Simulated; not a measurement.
Reactions of C$_{4}$H$_{8}$Si, SMILES `CC#C[SiH2]C`.

Program: an electronic-structure code. Geometries: PBE0-D4/def2-TZVP. ΔE: electronic, gas phase. CBS: MP2 limit from def2 TZ/QZ plus the TZ coupled-cluster correction, frozen cores. This one scheme is used for every species. For Se outer-core shells are correlated without core-valence functions, which leaves a few kJ/mol of doubt a bond. Scalar relativity is left out up to krypton. One conformer a species, not always the lowest.

(1) Order these by ΔE at CCSD(T)/CBS, lowest first. (Estimate.)
A. `CC#C[SiH2]C` + `[CH3][AlH][OH]` → `[CH3][AlH][O][SiH2]C` + `C#CC`
B. `CC#C[SiH2]C` + `C=N` → `C=N[SiH2]C` + `C#CC`
C. `CC#C[SiH2]C` + `N[SiH3]` → `CN[SiH3]` + `CC#C[SiH3]`
D. `CC#C[SiH2]C` + `S[SiH2][SeH]` → `C[Se][SiH2]S` + `CC#C[SiH3]`
E. `CC#C[SiH2]C` + `PS` → `C[SiH2]SP` + `C#CC`
F. `CC#C[SiH2]C` + `BN[SiH](C)C` → `BN([SiH2]C)[SiH](C)C` + `C#CC`
G. `CC#C[SiH2]C` + `OCO` → `C[SiH2]OCO` + `C#CC`

Largest T1 diagnostic: 0.012, for `PS`.

Answers

(1) A (-71.4 kJ/mol), G (-47.4 kJ/mol), E (-22.3 kJ/mol), F (-7.7 kJ/mol), B (+3.9 kJ/mol), D (+43.6 kJ/mol), C (+85.7 kJ/mol).

Wall-clock times of runs on species here: PBE0-D4/def2-TZVP vibrational analysis (11 runs), 11 s to 3.4 min each. They ran on 2 to 4 threads of Arm Neoverse V1 or Arm Neoverse V2 (where recorded). Some shared hosts; development build.
